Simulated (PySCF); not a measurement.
**Heavy-atom effects in `c1(N)ccccc1Br`, C6H6BrN**

Geometry:
```tsv
atom	x (Å)	y (Å)	z (Å)
N1	2.163	-0.406	-0.610
C2	0.861	-0.198	-0.243
C3	0.080	-1.237	0.299
C4	-1.227	-1.022	0.715
C5	-1.810	0.241	0.605
C6	-1.062	1.285	0.069
C7	0.247	1.067	-0.347
Br8	1.235	2.509	-1.081
H9	2.594	0.293	-1.202
H10	2.454	-1.359	-0.771
H11	0.528	-2.230	0.394
H12	-1.798	-1.855	1.131
H13	-2.837	0.414	0.930
H14	-1.492	2.283	-0.035
```

Method: GIAO shieldings at PBE/pcSseg-1 (x2c-TZVPall-2c with s functions decontracted on Br), isolated molecule, finite nuclei, structure from PBE0-D3(BJ)/def2-SVP; PySCF 2.14 with density-fitted X2C routines.

Equivalent atoms are averaged.

Isotropic shieldings, spin-free X2C:
```csv
atoms,σ (ppm)
Br8,2122
N1,177.9
C2,33.9
C3,65.0
C4,49.7
C5,60.2
C6,44.2
C7,55.7
H9/H10,27.45
H11,24.74
H12,24.25
H13,24.68
H14,24.02
```

(1) Give the shieldings of the two-component calculation and the changes.

(2) How much does spin–orbit coupling lower the total energy, and what happens to the HOMO–LUMO gap?

Results:

(1) 
| atoms | place against the nearest atom past Zn | spin change | σ, full (ppm) |
| --- | --- | --- | --- |
| Br8 | itself | +309 | 2432 |
| N1 | 3 bonds away | -1.1 | 176.8 |
| C2 | 2 bonds away | +0.8 | 34.7 |
| C3 | 3 bonds away | +0.8 | 65.8 |
| C4 | 4 bonds away | +0.4 | 50.1 |
| C5 | 3 bonds away | +0.1 | 60.3 |
| C6 | 2 bonds away | +0.2 | 44.3 |
| C7 | bonded | +12.6 | 68.3 |
| H9/H10 | 4 bonds away | -0.01 | 27.44 |
| H11 | 4 bonds away | 0.00 | 24.74 |
| H12 | 5 bonds away | -0.03 | 24.21 |
| H13 | 4 bonds away | +0.07 | 24.75 |
| H14 | 3 bonds away | -0.14 | 23.88 |

Spin change: spin–orbit X2C less spin-free X2C; at a heavy nucleus it also holds the spin-dependent field terms, which shield all compounds of the element alike (a few ppm at F already). Among H and C the largest spin change is at C7 (bonded): shielded by 12.6 ppm, so its chemical shift falls against a spin-free estimate.

(2) With screened-nuclear spin–orbit coupling the energy falls by 2.1 eV, nearly all of it in the cores of the heavy atoms; the gap stays at 3.83 eV.

Of two timed runs behind this (inputs of 14 atoms), the shorter took 24 s of wall time and the longer 80 s, on one thread of Arm Neoverse V2. The hosts were shared with other jobs, which can slow a run.
